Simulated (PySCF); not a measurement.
Intended: HgI$_{2}$, triplet, at the geometry of the source list (a higher spin typed on purpose: for a closed-shell molecule this is an excited state) (core potentials on Hg, I), HF/def2-SV(P) run with PySCF.

Here is a job for PySCF.
```python
from pyscf import gto, scf

mol = gto.Mole()
mol.atom = '''
Hgx   -0.00000000    0.00000000   -0.00000000
I    -0.23340000    2.01440000   -1.61270000
I     0.23340000   -2.01440000    1.61270000
'''
mol.basis = 'def2-sv(p)'
mol.ecp = {'Hg': 'def2-sv(p)', 'I': 'def2-sv(p)'}
mol.charge = 0
mol.spin = 2
mol.verbose = 3
mol.build()

mf = scf.UHF(mol)
mf.kernel()
```

What the program printed (banner, timings and long lists left out):

```
Traceback (most recent call last):
  File "input.py", line 14, in <module>
  File "site-packages/pyscf/gto/mole.py", line 2558, in build
  File "site-packages/pyscf/gto/mole.py", line 394, in format_atom
  File "site-packages/pyscf/gto/mole.py", line 394, in <listcomp>
  File "site-packages/pyscf/gto/mole.py", line 373, in str2atm
  File "site-packages/pyscf/data/elements.py", line 1218, in _atom_symbol
RuntimeError: Unsupported atom symbol HGX
```

### Question
Why isn't this the intended calculation, and what should change?

### Answer
The element symbol of atom 1 was typed as Hgx. The run stops with an error: `RuntimeError: Unsupported atom symbol HGX`. Mend: type Hg.
```diff
 mol.atom = '''
-Hgx   -0.00000000    0.00000000   -0.00000000
-I    -0.23340000    2.01440000   -1.61270000
-I     0.23340000   -2.01440000    1.61270000
+    Hg   -0.000000    0.000000   -0.000000
+    I    -0.233400    2.014400   -1.612700
+    I     0.233400   -2.014400    1.612700
 '''
```
The mended run converges to -745.75011 Eh.
